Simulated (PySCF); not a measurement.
**Electric field gradients and quadrupole coupling constants**

Compound: C4H6O4.
Z-matrix (Å and degrees, GFN2-xTB geometry), rows numbered from 1:
```
C 
O   1  1.4189
C   2  1.3794  1  114.31
C   3  1.5417  2  108.93  1   178.35
O   4  1.4099  3  104.08  2   111.69
C   5  1.3419  4  110.73  3     4.31
O   6  1.1826  5  124.93  4   179.68
O   6  1.3510  5  110.69  4     0.98
H   1  1.0921  2  110.90  3    61.33
H   1  1.0867  2  105.80  3  -179.34
H   1  1.0948  2  110.48  3   -60.28
H   3  1.1030  2  111.11  1    51.85
H   4  1.0925  3  109.87  2    -5.68
H   4  1.0924  3  112.97  2  -129.64
```

Field gradients from the B3LYP/pcJ-1 density (PySCF, non-relativistic), principal values in atomic units, ordered |Vxx| ≤ |Vyy| ≤ |Vzz|:

```tsv
atom	Vxx	Vyy	Vzz
O2	-0.0681	-1.8498	1.9179
O5	-0.3135	-1.4413	1.7548
O7	0.6921	0.7421	-1.4342
O8	-0.3191	-1.3327	1.6519
```

Q: Find the asymmetry η = (Vxx − Vyy)/Vzz and the couplings χ = eQV/h (234.96 MHz × Q in barn × V in au), with Q(17O) = −0.0256 b.

A: 
```csv
atom,environment,nucleus,η,χzz (MHz),χxx (MHz),χyy (MHz)
O2,ether oxygen,17O,0.93,-11.54,0.41,11.13
O5,oxygen singly bound to a carbonyl carbon,17O,0.64,-10.56,1.89,8.67
O7,carbonate carbonyl oxygen,17O,0.03,8.63,-4.16,-4.46
O8,oxygen singly bound to a carbonyl carbon,17O,0.61,-9.94,1.92,8.02
```

The gradient is axial or nearly so (η below 0.05) at O7. At O2 η is above 0.9: Vyy and Vzz are nearly equal in size and opposite in sign, so a small change could swap them and flip the sign of χzz. The tensor is traceless: Vxx + Vyy + Vzz = 0.

Q: What is Vzz at O5 in SI units (1 au = 9.71736 × 10²¹ V/m²)?

A: 1.7548 au = 17.052 × 10²¹ V/m².

Q: And the gradient at the other heavy atoms, for which no coupling is worked out here?

A: 
| atom | environment | Vzz (au) | η |
| --- | --- | --- | --- |
| C1 | methoxy carbon | 0.441 | 0.10 |
| C3 | sp3 carbon bearing two oxygens | -0.373 | 0.85 |
| C4 | sp3 carbon bound to oxygen | 0.428 | 0.31 |
| C6 | carbonate carbon | -0.302 | 0.29 |

Q: What couplings would deuterons (Q(2H) = 0.00286 b) have in place of the hydrogens, at this geometry?

A: 
```tsv
atom	bonded to	bond length (Å)	Vzz (au)	η	χzz (kHz)
H9	C1	1.092	0.2829	0.08	190
H10	C1	1.087	0.2967	0.08	199
H11	C1	1.095	0.2833	0.10	190
H12	C3	1.103	0.2579	0.03	173
H13	C4	1.092	0.2787	0.06	187
H14	C4	1.092	0.2817	0.06	189
```

Isolated species at its GFN2-xTB geometry (one conformer only). GFN2-xTB bond lengths can be off by several hundredths of an ångström, more for odd bonds, and the gradients follow them. With so small a basis the couplings can be 20 % off.

The run behind these numbers computed spin–spin couplings as well. Hardware: an Arm Neoverse V2 with one thread, shared host. Cost: 52 s of wall time.
